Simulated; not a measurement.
Values are calculated unless marked as measured or tabulated.
Cl I, 17 electrons, occupied as [Ne] 3s2 3p5 (the NIST ground configuration). Code: a radial shooting solver on a logarithmic mesh with Libxc functionals. Model: scalar-relativistic Kohn-Sham, LDA (Slater exchange, Perdew-Wang correlation), spin-polarised, spherical densities, finite nucleus; open shells are filled with parallel spins first; Fermi nuclear charge, rms radius 3.3654 fm.

Unscreened Slater integrals over Kohn-Sham orbitals (cm^-1). They are taken over the spin-up orbitals.

| integral | value |
|---|---|
| F0(3p,3p) | 109010 |
| F2(3p,3p) | 53601 |
| F0(3p,3s) | 118020 |
| G1(3p,3s) | 76565 |
| F0(3p,2p) | 151250 |
| F2(3p,2p) | 24281 |
| G0(3p,2p) | 9553.1 |
| G2(3p,2p) | 9536.8 |
| F0(3s,3s) | 129360 |
| F0(3s,2p) | 173450 |
| G1(3s,2p) | 12685 |
| F0(2p,2p) | 493780 |
| F2(2p,2p) | 228810 |

Derived for the open shells (J is the average intra-shell exchange parameter used in DFT+U). 3p: J = F2/5 = 10720 cm^-1.

The calculation behind this took 0.12 s (wall time) on one thread (processor not recorded).
